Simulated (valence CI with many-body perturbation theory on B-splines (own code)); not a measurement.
# Sensitivity of CI+MBPT for Rg105+

Computed by relativistic CI+MBPT: four valence electrons over a frozen Dirac-Fock core [He], radial functions for each j: 6 s, 6 p, 5 d, 3 f, 1 g, with the one-electron correlation potential Σ1, the two-electron term Σ2, the three-electron term Σ3, Breit, model QED; selected CI, second order for the rest, scaled by the run's own slope (own B-spline code, finite nucleus).

The last digits are not significant, and no measured levels were compared; by estimate large intervals hold to a few tenths of a per cent, small ones and those within an open d or f shell to about a per cent. The start configuration was taken from a lighter ion of the sequence.

The reference run has the lowest level (2s^2 2p1/2^2) J=0 and an ionisation energy of 51128.9 eV. Its largest variational space holds 6529 state functions.

Levels are named by their leading jj configuration (3d3/2^4 stands for four electrons in 3d with j = 3/2), which in mixed levels can hold well under half, so a name can repeat and another be missing. Letters in brackets count levels of one name in rising energy.

Changed runs:
A. QED terms on → off; averaging of valence orbitals over low configurations on → off
B. scale of Σ1 1 → 1.1; core polarisation of operators on → off
C. three-electron term on → off
D. Davidson iteration limit 60 → 3 (bad on purpose)

Excitation energies of the reference run in × 10³ cm⁻¹, and shifts in cm⁻¹:

| Level | Reference | A | B | C | D |
| --- | --- | --- | --- | --- | --- |
| (2s^2 2p1/2 2p3/2) J=1 | 86022 | +38554 | +812 | +2493 | 0 |
| (2s^2 2p1/2 2p3/2) J=2 | 86096 | +38355 | +812 | +2777 | 0 |
| (2s 2p1/2^2 2p3/2) J=2 | 90441 | +668138 | +10 | +3374 | 0 |
| (2s 2p1/2^2 2p3/2) J=1 | 91763 | +669193 | +10 | +4734 | 0 |
| (2s^2 2p3/2^2) J=2 | 173134 | +87389 | +1621 | +4364 | 0 |
| (2s^2 2p3/2^2) J=0 | 174094 | +88149 | +1622 | +4795 | 0 |
| (2s 2p1/2 2p3/2^2) J=2 [a] | 176330 | +710479 | +825 | +4302 | 0 |
| (2s 2p1/2 2p3/2^2) J=3 | 176623 | +709640 | +823 | +4669 | 0 |
| (2s 2p1/2 2p3/2^2) J=0 | 177888 | +711890 | +826 | +4976 | 0 |
| (2s 2p1/2 2p3/2^2) J=2 [b] | 178153 | +711260 | +824 | +5728 | 0 |
| (2s 2p1/2 2p3/2^2) J=1 [a] | 178181 | +711205 | +824 | +5641 | 0 |
| (2s 2p1/2 2p3/2^2) J=1 [b] | 178214 | +711032 | +824 | +5328 | 0 |
| Ionisation energy (eV) | 51128.9 | +22.9 | +0.13 | +0.5 | 0 |

Run D: The Davidson iterations stopped at their limit.

Timing: 5 timed runs behind this (1 unconverged or failed) lasted 4.3 to 4.7 s of wall time each (median 4.5 s), on one thread of Arm Neoverse V2. The hosts were shared with other jobs, which can slow a run.
